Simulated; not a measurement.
A set of 12 reactions (group exchange), with CCSD(T)/CBS values in kJ/mol:

```
                                                                        reaction     ΔE
                         `COB(C)[SiH3]` + `[AlH3]` → `CO[B]([AlH2])[SiH3]` + CH₄   33.7
                     `CC(C)(C)C[Si](F)(F)F` + CH₄ → `CC(C)(C)C[Si](C)(F)F` + H–F  154.2
                                     `FC(F)C#CC(F)F` + CH₄ → `CC#CC(F)F` + `FCF`  -16.4
                                 `O[Si](S)(Cl)Br` + CH₄ → `C[Si](O)(Cl)Br` + H₂S   46.0
                         `C[CH](C)[Zn][Cl]` + `CSC` → `C[S][Zn][CH](C)C` + `CCl`   84.9
          `F[SiH]([GaH2])[SeH]` + `NC1CO1` → `N[SiH](F)[SeH]` + `[GaH2][CH]1CO1`  -75.5
                        `[CH3][SbH][SeH]` + `FCS` → `FC(S)[SeH]` + `[CH3][SbH2]`  128.7
 `[BH2][Al]([CH3])[SiH2]F` + `NB[SiH2]Cl` → `B[SiH](Cl)BN` + `[CH3][AlH][SiH2]F`  -19.1
                       `[SiH3][O][Sn][Br]` + `FCS` → `[F][Sn][Br]` + `[SiH3]OCS`   -6.2
`[SiH3][GeH2][SiH2]Cl` + `[GeH3][GeH3]` → `[SiH3][GeH2][SiH2][GeH2][GeH3]` + HCl   56.6
               `[SiH3][GeH2][SiH2]Cl` + `CCSS` → `[SiH3]CCSS` + `Cl[SiH2][GeH3]`   35.0
                                        `CB(Br)C=S` + `CCl` → `CB(C=S)CCl` + HBr   81.8
```

Program: an electronic-structure code. Geometries: PBE0-D4/def2-TZVP. ΔE: electronic, gas phase. CCSD(T)/CBS is the MP2 limit (def2-TZVPP, def2-QZVPP) plus CCSD(T) − MP2 in def2-TZVPP, frozen cores. This one scheme is used for every species. DFT in def2-TZVPP. B3LYP here is the variant with VWN-RPA as its local correlation; programs differ in this. def2 core potentials past Kr. For Br, Ga, Ge, Sb, Se, Sn outer-core shells are correlated without core-valence functions, which leaves a few kJ/mol of doubt a bond. Scalar relativity is left out up to krypton. One conformer a species, not always the lowest.

Give the mean, mean absolute and largest difference (level minus CCSD(T)/CBS, kJ/mol) for: PBE0-D4, B3LYP-D4, ωB97X-V, B2PLYP, r2SCAN, PBE0, HF/def2-TZVPP, MP2/def2-TZVPP, SCS-MP2/def2-TZVPP, CCSD/def2-TZVPP, MP2/def2-QZVPP, SCS-MP2/def2-QZVPP, HF/CBS(def2), MP2/CBS(def2). (An estimate is asked.)

Computed: 
```csv
level,mean,mean absolute,largest
PBE0-D4,0.1,4.5,20.7
B3LYP-D4,0.7,2.8,11.9
ωB97X-V,0.3,3.3,7.8
B2PLYP,2.0,2.9,11.7
r2SCAN,1.9,4.2,12.2
PBE0,1.5,4.2,20.8
HF/def2-TZVPP,7.4,9.9,32.6
MP2/def2-TZVPP,-0.2,3.0,-7.6
SCS-MP2/def2-TZVPP,0.6,3.7,-6.9
CCSD/def2-TZVPP,0.0,2.7,-8.2
MP2/def2-QZVPP,0.3,2.9,-9.3
SCS-MP2/def2-QZVPP,1.2,3.5,9.3
HF/CBS(def2),7.6,11.0,35.5
MP2/CBS(def2),0.7,3.6,-9.8
```

The largest T1 diagnostic in the set is 0.015, for `CB(C=S)CCl` (customary mark 0.02).

CCSD(T)/CBS is a level of theory with its own doubt, and the functionals carry their triple-zeta basis error, so these figures describe this set and don't rank the functionals.

Wall-clock times of runs on species here (2 to 23 atoms): PBE0-D4/def2-TZVPP single point (42 runs), 0.15 to 13 s each on 2 to 6 threads, plus one NVIDIA H100 GPU for 4 of the runs; wB97X-V/def2-TZVPP single point (42 runs), 0.4 to 17 s each on 2 to 6 threads, plus one NVIDIA H100 GPU for 4 of the runs; PBE0-D4/def2-TZVP relaxation (42 runs), 0.6 s to 3.1 min each on 2 to 6 threads, plus one NVIDIA H100 GPU for 4 of the runs; PBE0-D4/def2-TZVP vibrational analysis (37 runs), 1.2 s to 5.3 min each on 2 to 4 threads, plus one NVIDIA H100 GPU for one of the runs. They ran on various AMD EPYC, Arm Neoverse and Intel Xeon processors (where recorded). Some hosts and some GPUs were shared, so the times are rough. The program was a development build.
